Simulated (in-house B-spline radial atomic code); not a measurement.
Bk VIII (Bk7+): [Xe] 4f14 5d10 5f5 6s2 (6p1/2)1 (6p3/2)4 (with a hole in an inner shell)

Method: Dirac-Hartree-Fock, average of the jj configuration, Fermi nucleus of rms radius 5.81532 fm. Calculated with an all-electron radial atomic-structure program (B-spline basis).

Screening seen three ways: the hydrogenic charge with the same mean radius, Z_r = [3n² - l(l+1)]/(2<r>), the one with the same energy, Z_e = n√(-2ε), and Slater's rules. Values are occupation-weighted means over j. An effective charge above Z reflects the relativistic contraction of the inner shells.

```csv
shell,electrons,ε (eV),<r> (bohr),Z_r,Z_e,Slater
1s,2,-132660,0.0126,119.03,98.74,96.70
2s,2,-25572,0.05201,115.37,86.71,92.85
2p,6,-21349,0.0491,101.84,79.22,92.85
3s,2,-6732.8,0.1356,99.52,66.74,85.75
3p,6,-5541.3,0.1401,89.22,60.54,85.75
3d,10,-4380.1,0.1296,81.03,53.83,75.85
4s,2,-1893.3,0.2934,81.81,47.19,69.25
4p,6,-1493.2,0.3153,72.95,41.90,69.25
4d,10,-1055.9,0.3288,63.87,35.24,57.85
4f,14,-633.61,0.3212,56.04,27.30,46.45
5s,2,-525.79,0.6038,62.11,31.08,39.35
5p,6,-393.79,0.6734,54.20,26.90,39.35
5d,10,-240.84,0.7799,44.24,21.04,25.85
6s,2,-156.84,1.262,42.78,20.37,15.35
6p,5,-115.52,1.483,35.73,17.48,15.35
5f,5,-108.28,1.017,30.96,14.11,17.60
```

The least bound orbital is 5f7/2 at -107.6 eV, while the most diffuse is 6p3/2 (<r> = 1.516 bohr against 1.026 bohr): energy order and size order differ.

For the 1s electron the small component carries 14.4 % of the norm, the zero-frequency Breit interaction raises the level by 616.2 eV, self-energy by 435.9 eV, and vacuum polarisation lowers it by 117.9 eV.

The density falls to 0.001 bohr⁻³ at 2.953 bohr; Σ<r²> = 36.747 bohr² gives, by the non-relativistic formula and without the paramagnetism of open shells, a Langevin diamagnetic susceptibility of -29.1×10⁻⁶ cm³/mol.

Time and hardware: the calculation behind this took 1.8 s on one thread (processor not recorded).
